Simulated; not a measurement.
# Nudged elastic band run: HC₃₂F

input.yaml

```yaml
crystal:
  lattice:
    - [9.864, 0.0, 0.0]
    - [-4.932, 8.542475, 0.0]
    - [0.0, 0.0, 13.0]
  atoms:
    - { symbol: C, position: [-0.00116761, -0.00118251, 0.07428572] }
    - { symbol: C, position: [0.16583746, 0.08231764, 0.07449947] }
    - { symbol: C, position: [-0.00084774, 0.24900388, 0.0742728] }
    - { symbol: C, position: [0.16582496, 0.33244673, 0.07427248] }
    - { symbol: C, position: [-0.00082156, 0.49898915, 0.07436512] }
    - { symbol: C, position: [0.16583643, 0.58232025, 0.07433409] }
    - { symbol: C, position: [-0.00084704, 0.74894805, 0.07428946] }
    - { symbol: C, position: [0.16582599, 0.83218342, 0.07429278] }
    - { symbol: C, position: [0.24934149, -0.00118205, 0.07429853] }
    - { symbol: C, position: [0.41597523, 0.08233038, 0.07429215] }
    - { symbol: C, position: [0.24933905, 0.24932351, 0.07428578] }
    - { symbol: C, position: [0.41597792, 0.33244543, 0.07428479] }
    - { symbol: C, position: [0.24919435, 0.49905722, 0.07432014] }
    - { symbol: C, position: [0.41584414, 0.58233379, 0.07435566] }
    - { symbol: C, position: [0.24919457, 0.74894143, 0.07433136] }
    - { symbol: C, position: [0.41584481, 0.8323111, 0.07436252] }
    - { symbol: C, position: [0.4992165, -0.00103905, 0.07433078] }
    - { symbol: C, position: [0.66583788, 0.08232132, 0.0743332] }
    - { symbol: C, position: [0.49920845, 0.24900413, 0.07429032] }
    - { symbol: C, position: [0.66585694, 0.33232873, 0.07436719] }
    - { symbol: C, position: [0.49921546, 0.49905572, 0.07432539] }
    - { symbol: C, position: [0.66583769, 0.58231921, 0.07433615] }
    - { symbol: C, position: [0.49917139, 0.74898558, 0.07438629] }
    - { symbol: C, position: [0.66582291, 0.8323122, 0.0743545] }
    - { symbol: C, position: [0.7490991, -0.00103842, 0.07431853] }
    - { symbol: C, position: [0.91570963, 0.08233153, 0.07427133] }
    - { symbol: C, position: [0.74916784, 0.24897888, 0.07436531] }
    - { symbol: C, position: [0.91582869, 0.33232863, 0.07435748] }
    - { symbol: C, position: [0.74916621, 0.49899096, 0.07436888] }
    - { symbol: C, position: [0.91582819, 0.5823, 0.0743665] }
    - { symbol: C, position: [0.7491021, 0.74894173, 0.07432427] }
    - { symbol: C, position: [0.91571144, 0.83217855, 0.07428402] }
    - { symbol: F, position: [0.16531928, 0.08288164, 0.31458771] }
    - { symbol: H, position: [0.16530672, 0.08286343, 0.24227469] }
basis:
  ecutwfc: 420.0
kpoints:
  mp_grid: { grid: [2, 2, 1] }
hamiltonian:
  xc: pbe
  dispersion: d3bj
scf:
  occupations: { method: fermi_dirac, width: 0.02 }
  lower_state_search: "off"
neb:
  images: 7
  f_tol: 0.05
  initial_path: idpp
  max_iterations: 44
  optimiser: fire
  final_atoms:
    - { symbol: C, position: [-0.00549433, -0.00151593, 0.07992312] }
    - { symbol: C, position: [0.16378335, 0.08311561, 0.10707445] }
    - { symbol: C, position: [-0.0021372, 0.25036836, 0.07155137] }
    - { symbol: C, position: [0.16437479, 0.3337541, 0.07112686] }
    - { symbol: C, position: [-0.00183392, 0.50031144, 0.06675102] }
    - { symbol: C, position: [0.16439192, 0.58342536, 0.06434329] }
    - { symbol: C, position: [-0.00214083, 0.74994987, 0.07155145] }
    - { symbol: C, position: [0.16437097, 0.83307865, 0.07110991] }
    - { symbol: C, position: [0.24923473, -0.00155499, 0.08123071] }
    - { symbol: C, position: [0.41137514, 0.07894243, 0.08203838] }
    - { symbol: C, position: [0.2492359, 0.25325467, 0.08125926] }
    - { symbol: C, position: [0.41138289, 0.33489567, 0.08206523] }
    - { symbol: C, position: [0.24750345, 0.49999931, 0.06537195] }
    - { symbol: C, position: [0.41390232, 0.58337592, 0.0657869] }
    - { symbol: C, position: [0.24750162, 0.74996193, 0.065364] }
    - { symbol: C, position: [0.41389898, 0.83297979, 0.06577438] }
    - { symbol: C, position: [0.49684391, -0.0008447, 0.07224626] }
    - { symbol: C, position: [0.66388507, 0.08309931, 0.07252524] }
    - { symbol: C, position: [0.49822539, 0.25034314, 0.10648102] }
    - { symbol: C, position: [0.66865439, 0.3355613, 0.07955878] }
    - { symbol: C, position: [0.49684571, 0.50014643, 0.07226109] }
    - { symbol: C, position: [0.66388375, 0.58324451, 0.07252987] }
    - { symbol: C, position: [0.49720448, 0.74983114, 0.06497464] }
    - { symbol: C, position: [0.66345825, 0.83295922, 0.06803369] }
    - { symbol: C, position: [0.74663501, -8.659e-05, 0.06992954] }
    - { symbol: C, position: [0.91412782, 0.08267071, 0.07378916] }
    - { symbol: C, position: [0.7483206, 0.25114198, 0.07347338] }
    - { symbol: C, position: [0.91537054, 0.33366511, 0.06884357] }
    - { symbol: C, position: [0.74831995, 0.49963774, 0.07347142] }
    - { symbol: C, position: [0.91536975, 0.58416274, 0.06885195] }
    - { symbol: C, position: [0.7466331, 0.74918038, 0.06993234] }
    - { symbol: C, position: [0.91412742, 0.83391569, 0.07379191] }
    - { symbol: F, position: [0.16261383, 0.08247197, 0.2236966] }
    - { symbol: H, position: [0.50013088, 0.25122373, 0.19251816] }
  order_check: true
```

Launched with:

```bash
$ dft run input.yaml --threads 2 --pin off --max-ram 5120MiB --backend cpu --events-out ev --progress --plain --runs-dir out
```

Output, in part (warnings, iteration lines):

```
NEB end point (image 0): max|allowed force component| = 1.232e-2 eV/Å (the criterion of neb.relax_end_points is 1.000e-2)
NEB end point (image 8): max|allowed force component| = 6.265e-3 eV/Å (the criterion of neb.relax_end_points is 1.000e-2)
NEB iter   1: max|band force component| = 4.998e0 eV/Å  barrier→ = 5.3336 eV  barrier← = 2.6377 eV  Δτ_max = 0.0895 Å  (82 SCF iters)
NEB iter   2: max|band force component| = 4.424e0 eV/Å  barrier→ = 5.0425 eV  barrier← = 2.3466 eV  Δτ_max = 0.1843 Å  (60 SCF iters)
NEB iter   3: max|band force component| = 1.210e1 eV/Å  barrier→ = 4.7632 eV  barrier← = 2.0673 eV  Δτ_max = 0.0509 Å  (60 SCF iters)
NEB iter   4: max|band force component| = 4.404e0 eV/Å  barrier→ = 4.7134 eV  barrier← = 2.0175 eV  Δτ_max = 0.0589 Å  (48 SCF iters)
NEB iter   5: max|band force component| = 4.259e0 eV/Å  barrier→ = 4.6383 eV  barrier← = 1.9424 eV  Δτ_max = 0.0208 Å  (49 SCF iters)
NEB iter   6: max|band force component| = 4.142e0 eV/Å  barrier→ = 4.6115 eV  barrier← = 1.9156 eV  Δτ_max = 0.0409 Å  (43 SCF iters)
NEB iter   7: max|band force component| = 3.798e0 eV/Å  barrier→ = 4.5580 eV  barrier← = 1.8621 eV  Δτ_max = 0.0590 Å  (46 SCF iters)
NEB iter   8: max|band force component| = 3.567e0 eV/Å  barrier→ = 4.4826 eV  barrier← = 1.7867 eV  Δτ_max = 0.0162 Å  (47 SCF iters)
[... lines left out ...]
Error: NEB band did not converge after 44 iterations: max|band force component| = 2.94e-1 eV/Å (threshold 5.0e-2); raise `neb.max_iterations` in a new run, which can start from the last band evaluated (`neb.initial_path`, with `crystal.atoms` and `neb.final_atoms` set to its first and last images), …
```

The run ended unconverged. The band didn't meet its force threshold, so its energies are provisional: the largest band force was still 0.29 eV/Å, and over the last iterations the top stayed at 3.11 eV. Limits of this set-up: slab without dipole correction, a typed lattice constant that wasn't relaxed here.

Final band (atoms are numbered from 1 in the order of the input):

```csv
image,path coordinate (Å),energy (eV),F33–H34 (Å),C2–F33 (Å),C19–H34 (Å)
0,0.00,0.00,0.94,3.12,3.59
1,0.47,0.03,0.94,3.09,3.30
2,0.96,0.08,0.94,2.96,3.05
3,1.50,0.10,0.94,2.89,2.71
4,2.11,0.19,0.94,2.79,2.25
5,2.72,0.91,1.06,2.50,1.75
6,3.39,3.11,1.90,2.22,1.18
7,3.89,2.96,2.35,1.77,1.13
8,4.42,2.70,2.91,1.52,1.12
```

The run took 28 min on 2 threads of AMD EPYC 9R45 96-Core Processor (Zen 5), with other jobs on the host, peak memory 3.3 GiB.
